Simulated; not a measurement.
## Reading a saddle point

A first-order saddle point of CH7BO3, closed shell, PBE0-D4/def2-TZVP, with one imaginary mode of 1406i cm⁻¹:

```csv
atom,x (Å),y (Å),z (Å)
B1,-0.5545,-0.7050,0.1728
H2,-0.1085,-1.5572,-0.8905
O3,-0.7893,-1.4391,1.3228
O4,-1.5654,0.1189,-0.2883
H5,0.6693,-0.8528,-0.7001
O6,0.8626,-0.0095,0.1235
C7,0.9522,1.3434,-0.3120
H8,-0.0203,-1.9109,1.6444
H9,-2.3875,-0.0596,0.1720
H10,0.3782,1.5037,-1.2269
H11,0.5589,1.9971,0.4664
H12,2.0042,1.5711,-0.4840
```

Basis: def2-TZVPP and def2-QZVPP; cores frozen in the correlated methods. Extrapolation: Hartree–Fock as exp(−7.88 √X), correlation as X^−2.97.

Problem. Which contacts change along the imaginary mode, and what lies on either side? (Judge from chemistry; the calculation decides.)

Solution. The calculation gives: The step is BH₃O₂ ([OH][BH][OH]) + CH₄O ([CH3][OH]) → CH₅BO₃ ([CH3][O][B]([OH])[OH]) + H₂, with the molecules in contact on both sides. Shortening one way: B1–O6, H2–H5; lengthening the same way: B1–H2, H5–O6.
```tsv
pair	one side (Å)	saddle (Å)	other side (Å)
B1–O6	3.78	1.58	1.36
H2–H5	3.04	1.07	0.75
B1–H2	1.20	1.43	3.83
H5–O6	0.96	1.19	2.66
```

Problem. Which side is lower, and how far does the saddle lie above each? (An estimate is asked for; the value comes from the calculation.)

Solution. By the calculation: The side with B1–O6, H2–H5 short is lower by 89.5 kJ/mol; the saddle lies 234.7 kJ/mol above it and 145.3 kJ/mol above the other (CCSD(T) at an estimated basis limit (MP2 extrapolated from triple and quadruple zeta, plus CCSD(T) − MP2 in triple zeta); electronic energies).

The T1 diagnostic stays at or below 0.013.

The step is the kind of ligand exchange by which a precursor binds to a hydroxyl group, or is hydrolysed, in atomic layer deposition of oxides.

Labels in which every atom is bracketed show which atoms are joined, not bond orders.

For scale, one of the runs: CCSD(T)/def2-TZVPP, 253 basis functions, launched by `dft run in.yaml --threads 8 --pin off --events-out ev --progress --plain --max-ram 19148MiB`. The run took 67 s on 8 CPU threads of an Intel Xeon Platinum 8259CL (shared host), with 6.1 GiB of host memory at its peak.
